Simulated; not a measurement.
Start from `C#[C][GeH2][CH3]` and change one atom or group to get `C#[C][GeH2][SiH3]`.

PBE0-D4/def2-TZVP geometries, multiplicity 1.

Scalar relativity is left out up to krypton.

| property | `C#[C][GeH2][CH3]` |
| --- | --- |
| HOMO energy (PBE/def2-TZVPP) / eV | -6.78 |
| HOMO–LUMO gap (PBE/def2-TZVPP) / eV | 6.11 |
| HOMO–LUMO gap (B3LYP/def2-TZVPP) / eV | 7.73 |
| size of the dipole moment (B3LYP/def2-TZVPP) / D | 0.80 |
| LUMO energy (PBE/def2-TZVPP) / eV | -0.68 |
| LUMO energy (ωB97M-V/def2-TZVPP) / eV | 2.03 |

**Question.** Give the same properties after the change, and the shifts. (An estimate is asked.)

**Answer.** The calculation gave: 
```tsv
property	`C#[C][GeH2][SiH3]`	shift
HOMO energy (PBE/def2-TZVPP) / eV	-6.68	0.10
HOMO–LUMO gap (PBE/def2-TZVPP) / eV	5.76	-0.35
HOMO–LUMO gap (B3LYP/def2-TZVPP) / eV	7.35	-0.38
size of the dipole moment (B3LYP/def2-TZVPP) / D	0.34	-0.46
LUMO energy (PBE/def2-TZVPP) / eV	-0.92	-0.24
LUMO energy (ωB97M-V/def2-TZVPP) / eV	1.78	-0.25
```

With PBE0 the HOMO rises by 0.19 eV and the LUMO falls by 0.26 eV, so the gap narrows by about 0.45 eV. PBE moves the HOMO by 0.10 eV and ωB97M-V by 0.34 eV. Dipoles are sizes alone; their direction can turn.

B3LYP here is the variant with VWN-RPA as its local correlation; programs differ in this.

Positive LUMOs are unbound, so they and the gaps depend on the basis.

Wall times of runs on species here (10 atoms): PBE0-D4/def2-TZVPP single point (2 runs), 2.4 to 2.9 s each; B97M-V/def2-TZVPP single point, 7.5 s; wB97M-V/def2-TZVPP single point (2 runs), 9.5 to 11 s each; PBE0-D4/def2-TZVP relaxation (2 runs), 14 to 17 s each; PBE0-D4/def2-TZVP vibrational analysis, 1.9 min. They ran on 4 threads of Arm Neoverse V1. The hosts were shared, and the program was a development build.
